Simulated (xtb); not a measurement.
Species: [Fe(Cl)4]- (charge -1, multiplicity 6).

### Question
Give a relaxed geometry from GFN2-xTB (xtb 6.7.1).

### Answer
The relaxation ends at a regular tetrahedron, a minimum with no imaginary frequencies.
Z-matrix (Å, degrees):
```
Fe
Cl 1 2.1753
Cl 1 2.1753 2 109.47
Cl 1 2.1753 2 109.47 3 120.00
Cl 1 2.1753 2 109.47 3 -120.00
```
